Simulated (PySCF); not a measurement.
Compound: 3-nitrotoluene, C₇H₇NO₂.
Bonds: C1–C2, C2–C3 (aromatic), C3–C4 (aromatic), C4–C5 (aromatic), C5–C6 (aromatic), C6–N7, N7–O8 (double), N7–O9, C6–C10 (aromatic), C2–C10 (aromatic). Hydrogens: H11, H12, H13 on C1; H14 on C3; H15 on C4; H16 on C5; H17 on C10.

Theory: PySCF, PBE0-D3(BJ)/def2-SVP geometry optimisation, gas phase.

(1) What internal coordinates does the optimisation give?

Results:

(1) 
```
                  bond  length (Å)
                 C1–C2       1.501
                 C2–C3       1.403
                 C3–C4       1.393
                 C4–C5       1.392
                 C5–C6       1.389
                 C6–N7       1.470
          N7=O8, N7–O9       1.211
                C6–C10       1.391
                C2–C10       1.396
C1–H11, C1–H12, C1–H13       1.100
                C3–H14       1.093
                C4–H15       1.092
                C5–H16       1.090
               C10–H17       1.091
```

Bonds in one row agree within 0.01 Å and their mean is given. A selection of angles:
```
    angle  degrees
 C1–C2–C3    120.7
C1–C2–C10    121.1
C3–C2–C10    118.1
 C2–C3–C4    121.5
 C3–C4–C5    120.3
 C4–C5–C6    117.9
 C5–C6–N7    118.8
C5–C6–C10    122.6
N7–C6–C10    118.7
 C6–N7–O8    117.6
 O8–N7–O9    125.1
C2–C10–C6    119.6
```

Dihedral angles: C5–C6–N7–O8 -176° (antiperiplanar). The mirror-image conformer, all signs reversed, is as good.

The 6-membered ring C2–C3–C4–C5–C6–C10 has internal angles of 117.9° to 122.6° (sum 720°, against 720° for a flat polygon); it is planar, 0.00 Å rms from its mean plane, widest ring torsion 0°. The C–C distances run from 1.389 Å (C5–C6, aromatic) to 1.501 Å (C1–C2, drawn single), a spread of 0.112 Å. Of the pairs four or more bonds apart, O8···H17 is among the closest relative to their van der Waals radii: 2.37 Å, 87 % of the sum of Bondi's values. N7 (nitro nitrogen) is planar (angles 125.1°, 117.6° and 117.3°, sum 360.0°, 0.00 Å off the plane of its three neighbours).

Point group: near Cs, missed by 0.19 Å at most; the miss may be what the optimiser left on a soft mode. Stationary, but not proved a minimum.

Cost: the PBE0-D3(BJ)/def2-SVP geometry optimisation behind this (17 atoms in its input) took 1.7 min of wall time on one thread of Intel Xeon Platinum 8488C, with a peak memory of 0.73 GiB. The host was shared, so the time is rough.
